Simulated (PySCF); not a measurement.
PySCF input file for C₃H₆NO, SMILES [CH2]N(C)C=O, multiplicity 2, r2SCAN/def2-TZVP. Coordinates come from a PBE0-D3(BJ)/def2-SVP optimisation. The isomer is the one that the SMILES or the coordinates give; other isomers of the formula were not compared. The values are those of a single conformer.

```python
import numpy as np
from pyscf import gto, scf, dft, lo
from pyscf.data import radii
from pyscf.prop.polarizability import uks as pol

mol = gto.M(
    atom='''
    C    -1.43041540   -0.36505808    0.00000000
    N    -0.05979591   -0.36368300    0.00000000
    C     0.65675487   -1.61736031    0.00000000
    C     0.63047612    0.82978795   -0.00000000
    O     0.10784610    1.91890890   -0.00000000
    H    -1.95061535   -1.31973476    0.00000000
    H    -1.92749904    0.60197088    0.00000000
    H     0.41101763   -2.21179219    0.89438580
    H     1.73725118   -1.42019826    0.00000000
    H     0.41101762   -2.21179219   -0.89438581
    H     1.73373701    0.67183897   -0.00000000
    ''',
    basis='def2-TZVP',
    charge=0,
    spin=1,
    max_memory=1600,
    verbose=4,
)
mf = dft.UKS(mol, xc='r2scan').density_fit(auxbasis='def2-universal-jkfit')
mf.grids.level = 4
mf.conv_tol = 1e-10
mf.max_cycle = 100
mf.kernel()
fine, coarse = mf.grids, dft.Grids(mol).set(level=1).build(with_non0tab=True)
for _ in range(3):  # follow internal instabilities
    mf.grids = coarse
    mo, _, stable, _ = mf.stability(return_status=True, nroots=4)
    mf.grids = fine
    if stable:
        break
    mf.kernel(mf.make_rdm1(mo, mf.mo_occ))
mf.analyze()

dm = mf.make_rdm1()
dma, dmb = (dm[0], dm[1]) if dm.ndim == 3 else (dm / 2, dm / 2)
S, Zs, sl = mol.intor('int1e_ovlp'), mol.atom_charges(), mol.aoslice_by_atom()[:, 2:]
def atom_sum(d, blocks=sl):
    return np.array([d[p0:p1].sum() for p0, p1 in blocks])
pop = {'Mulliken': (atom_sum(np.diag(dma @ S)), atom_sum(np.diag(dmb @ S)))}
for name, c in (('lowdin', lo.orth_ao(mol, 'lowdin', pre_orth_ao=None)), ('meta_lowdin', lo.orth_ao(mol, 'meta_lowdin'))):
    c = S @ c
    pop[name] = (atom_sum(np.diag(c.T @ dma @ c)), atom_sum(np.diag(c.T @ dmb @ c)))

for name, (a, b) in pop.items():
    print(name, 'charges', (Zs - a - b).round(4), 'spin', (a - b).round(4))
PS, RS = (dma + dmb) @ S, (dma - dmb) @ S
mayer = np.array([[(PS[a:b, c:d] * PS[c:d, a:b].T + RS[a:b, c:d] * RS[c:d, a:b].T).sum() for c, d in sl] for a, b in sl])
c = S @ lo.orth_ao(mol, 'lowdin', pre_orth_ao=None)
wa, wb = c.T @ dma @ c, c.T @ dmb @ c
wiberg = np.array([[2 * (wa[a:b, e:f]**2 + wb[a:b, e:f]**2).sum() for e, f in sl] for a, b in sl])
for i in range(mol.natm):
    for j in range(i):
        if max(mayer[i, j], wiberg[i, j]) > 0.1:
            print(f'bond order {mol.atom_symbol(j)}{j + 1}-{mol.atom_symbol(i)}{i + 1}: Mayer {mayer[i, j]:.3f}, Wiberg (Lowdin) {wiberg[i, j]:.3f}')
# multipoles about the centre of nuclear charge
Zn = np.array([gto.charge(mol.atom_pure_symbol(i)) for i in range(mol.natm)])
O = Zn @ mol.atom_coords() / Zn.sum()
R = mol.atom_coords() - O
with mol.with_common_orig(O):
    r, rr = mol.intor('int1e_r'), mol.intor('int1e_rr').reshape(3, 3, mol.nao, mol.nao)
dip = (Zs @ R - np.einsum('xij,ij->x', r, dma + dmb)) * 2.541746473
q2 = np.einsum('a,ax,ay->xy', Zs, R, R) - np.einsum('xyij,ij->xy', rr, dma + dmb)
quad = (1.5 * q2 - 0.5 * np.trace(q2) * np.eye(3)) * 1.3450342
print('dipole / D', dip.round(4), 'traceless quadrupole (Buckingham) / D A', quad.round(4))
# charges fitted to the electrostatic potential on shells of 1.4 to 2.0 van der Waals radii
rv = radii.VDW[Zn]
leb = dft.LebedevGrid.MakeAngularGrid(50)[:, :3]
pts = np.vstack([p for s in (1.4, 1.6, 1.8, 2.0) for i in range(mol.natm) for p in [mol.atom_coord(i) + s * rv[i] * leb]
                 for p in [p[(np.linalg.norm(p[:, None] - mol.atom_coords(), axis=2) >= s * rv - 1e-6).all(1)]]])
A = 1 / np.linalg.norm(pts[:, None] - mol.atom_coords(), axis=2)
V = A @ Zs - np.hstack([np.einsum('gij,ij->g', mol.intor('int1e_grids', grids=p), dma + dmb) for p in np.array_split(pts, 40)])
n = mol.natm
esp = np.linalg.solve(np.block([[A.T @ A, np.ones((n, 1))], [np.ones((1, n)), np.zeros((1, 1))]]), np.r_[A.T @ V, mol.charge])[:n]
print('ESP charges', esp.round(4))
p = pol.Polarizability(mf)
p.max_cycle_cphf = 60
try:
    alpha = p.polarizability()
except RuntimeError as err:
    print('polarisability failed:', err)
```

Program output:

```
PySCF version 2.14.0

[INPUT] verbose = 4
[INPUT] num. atoms = 11
[INPUT] num. electrons = 39
[INPUT] charge = 0
[INPUT] spin (= nelec alpha-beta = 2S) = 1
[INPUT] symmetry False subgroup None
[INPUT] Mole.unit = angstrom
[INPUT] Symbol           X                Y                Z      unit          X                Y                Z       unit  Magmom
[INPUT]  1 C     -1.430415400000  -0.365058080000   0.000000000000 AA   -2.703093350360  -0.689859790760   0.000000000000 Bohr   0.0
[INPUT]  2 N     -0.059795910000  -0.363683000000   0.000000000000 AA   -0.112997893269  -0.687261266160   0.000000000000 Bohr   0.0
[INPUT]  3 C      0.656754870000  -1.617360310000   0.000000000000 AA    1.241086835274  -3.056368030642   0.000000000000 Bohr   0.0
[INPUT]  4 C      0.630476120000   0.829787950000   0.000000000000 AA    1.191427194878   1.568071966964   0.000000000000 Bohr   0.0
[INPUT]  5 O      0.107846100000   1.918908900000   0.000000000000 AA    0.203799592602   3.626212278990   0.000000000000 Bohr   0.0
[INPUT]  6 H     -1.950615350000  -1.319734760000   0.000000000000 AA   -3.686128785873  -2.493937253469   0.000000000000 Bohr   0.0
[INPUT]  7 H     -1.927499040000   0.601970880000   0.000000000000 AA   -3.642445290962   1.137560098163   0.000000000000 Bohr   0.0
[INPUT]  8 H      0.411017630000  -2.211792190000   0.894385800000 AA    0.776710753068  -4.179681483552   1.690144211700 Bohr   0.0
[INPUT]  9 H      1.737251180000  -1.420198260000   0.000000000000 AA    3.282928939777  -2.683785753984   0.000000000000 Bohr   0.0
[INPUT] 10 H      0.411017620000  -2.211792190000  -0.894385810000 AA    0.776710734171  -4.179681483552  -1.690144230597 Bohr   0.0
[INPUT] 11 H      1.733737010000   0.671838970000   0.000000000000 AA    3.276288120922   1.269591653110   0.000000000000 Bohr   0.0

nuclear repulsion = 173.627529037424
number of shells = 79
number of NR pGTOs = 278
number of NR cGTOs = 191
basis = def2-TZVP
ecp = {}


[settings echo left out]
init E= -248.264364292836
  alpha nocc = 20  HOMO = -0.17554402415437  LUMO = -0.0534601092831331
  beta  nocc = 19  HOMO = -0.341812458527221  LUMO = -0.175544024154366

WARN: HOMO -0.17554402415437 >= LUMO -0.175544024154366

cycle= 1 E= -247.656783851689  delta_E= 0.608  |g|= 0.625  |ddm|= 1.72
  alpha nocc = 20  HOMO = -0.0411199392140311  LUMO = 0.0420363661375376
  beta  nocc = 19  HOMO = -0.0664802856198179  LUMO = -0.0387747927724966
  HOMO = -0.041119939214  LUMO = -0.0387747927725  gap/eV = 0.06381
cycle= 2 E= -245.696657690564  delta_E= 1.96  |g|= 1.92  |ddm|= 2.63
  alpha nocc = 20  HOMO = -0.113064312030019  LUMO = 0.0228386964617258
  beta  nocc = 19  HOMO = -0.245231699601183  LUMO = -0.0650812000005345
  HOMO = -0.11306431203  LUMO = -0.0650812000005  gap/eV = 1.30569
cycle= 3 E= -247.745859145021  delta_E= -2.05  |g|= 0.33  |ddm|=  2.5
  alpha nocc = 20  HOMO = -0.167871838311562  LUMO = 0.0209056418918472
  beta  nocc = 19  HOMO = -0.222306205396759  LUMO = -0.109597809488662
  HOMO = -0.167871838312  LUMO = -0.109597809489  gap/eV = 1.58572
cycle= 4 E= -247.800604604326  delta_E= -0.0547  |g|= 0.17  |ddm|= 0.451
  alpha nocc = 20  HOMO = -0.161836452818495  LUMO = 0.00783942654637926
  beta  nocc = 19  HOMO = -0.234452112286661  LUMO = -0.0917003561242993
  HOMO = -0.161836452818  LUMO = -0.0917003561243  gap/eV = 1.90850
cycle= 5 E= -247.814778502091  delta_E= -0.0142  |g|= 0.0488  |ddm|= 0.134
  alpha nocc = 20  HOMO = -0.158330286068654  LUMO = 0.0150461177093888
  beta  nocc = 19  HOMO = -0.22993798947024  LUMO = -0.0834790718894531
  HOMO = -0.158330286069  LUMO = -0.0834790718895  gap/eV = 2.03681
cycle= 6 E= -247.815862245398  delta_E= -0.00108  |g|= 0.0167  |ddm|= 0.0454
  alpha nocc = 20  HOMO = -0.159471897873448  LUMO = 0.0134476654699291
  beta  nocc = 19  HOMO = -0.232713909962271  LUMO = -0.0821312351396948
  HOMO = -0.159471897873  LUMO = -0.0821312351397  gap/eV = 2.10455
cycle= 7 E= -247.816015403697  delta_E= -0.000153  |g|= 0.00558  |ddm|= 0.0158
  alpha nocc = 20  HOMO = -0.160343857683515  LUMO = 0.012522287064531
  beta  nocc = 19  HOMO = -0.233569989743511  LUMO = -0.081680987798979
  HOMO = -0.160343857684  LUMO = -0.081680987799  gap/eV = 2.14053
cycle= 8 E= -247.816029091256  delta_E= -1.37e-05  |g|= 0.00488  |ddm|= 0.00731
  alpha nocc = 20  HOMO = -0.160157343534987  LUMO = 0.0130224133592876
  beta  nocc = 19  HOMO = -0.23279691919975  LUMO = -0.0811607725590235
  HOMO = -0.160157343535  LUMO = -0.081160772559  gap/eV = 2.14961
cycle= 9 E= -247.816040682584  delta_E= -1.16e-05  |g|= 0.000968  |ddm|= 0.00442
  alpha nocc = 20  HOMO = -0.160140704488644  LUMO = 0.0129538260718185
  beta  nocc = 19  HOMO = -0.232752092385624  LUMO = -0.0810562648888009
  HOMO = -0.160140704489  LUMO = -0.0810562648888  gap/eV = 2.15200
cycle= 10 E= -247.816041391863  delta_E= -7.09e-07  |g|= 0.000514  |ddm|= 0.00117
  alpha nocc = 20  HOMO = -0.160197167824322  LUMO = 0.0128942386533488
[...]
pop of  1 N 4f-1      0.00018 | 0.00021
pop of  1 N 4f+0      0.00023 | 0.00021
pop of  1 N 4f+1      0.00019 | 0.00023
pop of  1 N 4f+2      0.00003 | 0.00000
pop of  1 N 4f+3      0.00049 | 0.00047
pop of  2 C 1s        0.99995 | 0.99995
pop of  2 C 2s        0.51728 | 0.51796
pop of  2 C 3s        0.00136 | 0.00135
pop of  2 C 4s        0.00054 | 0.00056
pop of  2 C 5s        0.00003 | 0.00003
pop of  2 C 2px       0.54166 | 0.54182
pop of  2 C 2py       0.47405 | 0.47530
pop of  2 C 2pz       0.57433 | 0.57511
pop of  2 C 3px       0.00165 | 0.00164
pop of  2 C 3py       0.00215 | 0.00219
pop of  2 C 3pz       0.00220 | 0.00125
pop of  2 C 4px       0.00018 | 0.00019
pop of  2 C 4py       0.00024 | 0.00025
pop of  2 C 4pz       0.00026 | 0.00015
pop of  2 C 3dxy      0.00064 | 0.00063
pop of  2 C 3dyz      0.00158 | 0.00105
pop of  2 C 3dz^2     0.00066 | 0.00068
pop of  2 C 3dxz      0.00042 | 0.00056
pop of  2 C 3dx2-y2    0.00044 | 0.00044
pop of  2 C 4dxy      0.00008 | 0.00007
pop of  2 C 4dyz      0.00014 | 0.00006
pop of  2 C 4dz^2     0.00005 | 0.00005
pop of  2 C 4dxz      0.00007 | 0.00005
pop of  2 C 4dx2-y2    0.00023 | 0.00022
pop of  2 C 4f-3      0.00005 | 0.00005
pop of  2 C 4f-2      0.00003 | 0.00000
pop of  2 C 4f-1      0.00056 | 0.00057
pop of  2 C 4f+0      0.00000 | 0.00000
pop of  2 C 4f+1      0.00014 | 0.00014
pop of  2 C 4f+2      0.00011 | 0.00001
pop of  2 C 4f+3      0.00031 | 0.00031
pop of  3 C 1s        0.99996 | 0.99996
pop of  3 C 2s        0.47022 | 0.46413
pop of  3 C 3s        0.00465 | 0.00462
pop of  3 C 4s        0.00039 | 0.00040
pop of  3 C 5s        0.00010 | 0.00011
pop of  3 C 2px       0.50899 | 0.50832
pop of  3 C 2py       0.41694 | 0.41753
pop of  3 C 2pz       0.48847 | 0.39688
pop of  3 C 3px       0.00372 | 0.00374
pop of  3 C 3py       0.00780 | 0.00786
pop of  3 C 3pz       0.00187 | 0.00045
pop of  3 C 4px       0.00047 | 0.00050
pop of  3 C 4py       0.00055 | 0.00055
pop of  3 C 4pz       0.00007 | 0.00003
pop of  3 C 3dxy      0.00215 | 0.00215
pop of  3 C 3dyz      0.00461 | 0.00207
pop of  3 C 3dz^2     0.00069 | 0.00092
pop of  3 C 3dxz      0.00053 | 0.00042
pop of  3 C 3dx2-y2    0.00148 | 0.00148
pop of  3 C 4dxy      0.00016 | 0.00016
pop of  3 C 4dyz      0.00024 | 0.00006
pop of  3 C 4dz^2     0.00002 | 0.00002
pop of  3 C 4dxz      0.00013 | 0.00003
pop of  3 C 4dx2-y2    0.00045 | 0.00045
pop of  3 C 4f-3      0.00022 | 0.00022
pop of  3 C 4f-2      0.00003 | 0.00002
pop of  3 C 4f-1      0.00037 | 0.00044
pop of  3 C 4f+0      0.00029 | 0.00027
pop of  3 C 4f+1      0.00036 | 0.00040
pop of  3 C 4f+2      0.00009 | 0.00003
pop of  3 C 4f+3      0.00065 | 0.00061
pop of  4 O 1s        0.99997 | 0.99997
pop of  4 O 2s        0.84501 | 0.84309
pop of  4 O 3s        0.00489 | 0.00487
pop of  4 O 4s        0.00027 | 0.00026
pop of  4 O 5s        0.00003 | 0.00003
pop of  4 O 2px       0.87521 | 0.87376
pop of  4 O 2py       0.76946 | 0.76974
pop of  4 O 2pz       0.77136 | 0.67341
pop of  4 O 3px       0.00291 | 0.00292
pop of  4 O 3py       0.00115 | 0.00115
pop of  4 O 3pz       0.00210 | 0.00053
pop of  4 O 4px       0.00009 | 0.00009
pop of  4 O 4py       0.00007 | 0.00008
pop of  4 O 4pz       0.00017 | 0.00008
pop of  4 O 3dxy      0.00244 | 0.00243
pop of  4 O 3dyz      0.00125 | 0.00127
pop of  4 O 3dz^2     0.00119 | 0.00115
pop of  4 O 3dxz      0.00026 | 0.00030
pop of  4 O 3dx2-y2    0.00211 | 0.00212
pop of  4 O 4dxy      0.00015 | 0.00014
pop of  4 O 4dyz      0.00005 | 0.00002
pop of  4 O 4dz^2     0.00009 | 0.00009
pop of  4 O 4dxz      0.00002 | 0.00002
pop of  4 O 4dx2-y2    0.00014 | 0.00013
pop of  4 O 4f-3      0.00008 | 0.00008
pop of  4 O 4f-2      0.00005 | 0.00004
pop of  4 O 4f-1      0.00011 | 0.00012
pop of  4 O 4f+0      0.00003 | 0.00003
pop of  4 O 4f+1      0.00002 | 0.00003
pop of  4 O 4f+2      0.00003 | 0.00002
pop of  4 O 4f+3      0.00025 | 0.00024
pop of  5 H 1s        0.41697 | 0.44355
pop of  5 H 2s        0.00252 | 0.00284
pop of  5 H 3s        0.00139 | 0.00124
pop of  5 H 2px       0.00018 | 0.00021
pop of  5 H 2py       0.00026 | 0.00035
pop of  5 H 2pz       0.00076 | 0.00002
pop of  6 H 1s        0.40465 | 0.43014
pop of  6 H 2s        0.00323 | 0.00358
pop of  6 H 3s        0.00169 | 0.00155
pop of  6 H 2px       0.00015 | 0.00018
pop of  6 H 2py       0.00033 | 0.00043
pop of  6 H 2pz       0.00056 | 0.00002
pop of  7 H 1s        0.43734 | 0.42963
pop of  7 H 2s        0.00259 | 0.00235
pop of  7 H 3s        0.00136 | 0.00127
pop of  7 H 2px       0.00008 | 0.00010
pop of  7 H 2py       0.00014 | 0.00014
pop of  7 H 2pz       0.00029 | 0.00025
pop of  8 H 1s        0.43094 | 0.43169
pop of  8 H 2s        0.00239 | 0.00240
pop of  8 H 3s        0.00120 | 0.00120
pop of  8 H 2px       0.00038 | 0.00038
pop of  8 H 2py       0.00005 | 0.00005
pop of  8 H 2pz       0.00005 | 0.00005
pop of  9 H 1s        0.43734 | 0.42963
pop of  9 H 2s        0.00259 | 0.00235
pop of  9 H 3s        0.00136 | 0.00127
pop of  9 H 2px       0.00008 | 0.00010
pop of  9 H 2py       0.00014 | 0.00014
pop of  9 H 2pz       0.00029 | 0.00025
pop of  10 H 1s        0.45668 | 0.46283
pop of  10 H 2s        0.00286 | 0.00293
pop of  10 H 3s        0.00145 | 0.00144
pop of  10 H 2px       0.00059 | 0.00061
pop of  10 H 2py       0.00017 | 0.00018
pop of  10 H 2pz       0.00021 | 0.00002
In total            20.00000 | 19.00000
 [note: PySCF takes these on meta-Lowdin orbitals]
 ** Mulliken atomic charges   ( Nelec_alpha | Nelec_beta ) **
charge of  0C =     -0.24260  (     3.53304      2.70956 )
charge of  1N =     -0.05411  (     3.53467      3.51944 )
charge of  2C =     -0.24406  (     3.12141      3.12265 )
charge of  3C =      0.26854  (     2.91668      2.81479 )
charge of  4O =     -0.45918  (     4.28096      4.17822 )
charge of  5H =      0.12972  (     0.42208      0.44820 )
charge of  6H =      0.15350  (     0.41061      0.43589 )
charge of  7H =      0.12447  (     0.44179      0.43374 )
charge of  8H =      0.12921  (     0.43500      0.43578 )
charge of  9H =      0.12447  (     0.44179      0.43374 )
charge of  10H =      0.07004  (     0.46196      0.46800 )
Dipole moment(X, Y, Z, Debye):  0.77262, -3.98883,  0.00000
Mulliken charges [-0.2978  0.0031 -0.2567  0.1657 -0.3676  0.1485  0.1749  0.1287  0.117
  0.1287  0.0555] spin [ 0.9267 -0.025  -0.0133  0.0992  0.1089 -0.0564 -0.0505  0.0117 -0.0013
  0.0117 -0.0119]
lowdin charges [-0.2346  0.1468 -0.2786 -0.4135  0.0674  0.1138  0.1245  0.1206  0.124
  0.1206  0.109 ] spin [ 7.224e-01  6.960e-02  7.100e-03  1.102e-01  8.690e-02 -1.400e-03
 -1.400e-03  4.600e-03 -7.000e-04  4.600e-03 -1.900e-03]
meta_lowdin charges [-0.2426 -0.0541 -0.2441  0.2685 -0.4592  0.1297  0.1535  0.1245  0.1292
  0.1245  0.07  ] spin [ 8.235e-01  1.520e-02 -1.200e-03  1.019e-01  1.027e-01 -2.610e-02
 -2.530e-02  8.100e-03 -8.000e-04  8.100e-03 -6.000e-03]
bond order C1-N2: Mayer 1.125, Wiberg (Lowdin) 1.562
bond order C1-C3: Mayer 0.008, Wiberg (Lowdin) 0.192
bond order N2-C3: Mayer 0.934, Wiberg (Lowdin) 1.254
bond order C1-C4: Mayer 0.055, Wiberg (Lowdin) 0.272
bond order N2-C4: Mayer 1.122, Wiberg (Lowdin) 1.476
bond order C3-C4: Mayer 0.016, Wiberg (Lowdin) 0.191
bond order N2-O5: Mayer 0.017, Wiberg (Lowdin) 0.207
bond order C4-O5: Mayer 1.953, Wiberg (Lowdin) 2.681
bond order C1-H6: Mayer 0.961, Wiberg (Lowdin) 0.933
bond order C1-H7: Mayer 0.952, Wiberg (Lowdin) 0.924
bond order C3-H8: Mayer 0.962, Wiberg (Lowdin) 0.915
bond order C3-H9: Mayer 0.965, Wiberg (Lowdin) 0.902
bond order C3-H10: Mayer 0.962, Wiberg (Lowdin) 0.915
bond order C4-H11: Mayer 0.953, Wiberg (Lowdin) 0.856
dipole / D [ 0.7726 -3.9888  0.    ] traceless quadrupole (Buckingham) / D A [[ 5.6019 -0.5265  0.    ]
 [-0.5265 -5.0986 -0.    ]
 [ 0.     -0.     -0.5033]]
ESP charges [-0.6201  0.3642 -0.6123  0.2165 -0.4507  0.2379  0.2501  0.1938  0.1738
  0.1938  0.053 ]
Isotropic polarizability 50.7619155014
Polarizability anisotropy 24.9487671744
```

The run converged. The polarisabilities are in bohr³. The printed anisotropy uses only the diagonal elements of the tensor; in this frame the xy element is 3.94 bohr³, so the rotation-invariant anisotropy is somewhat larger.
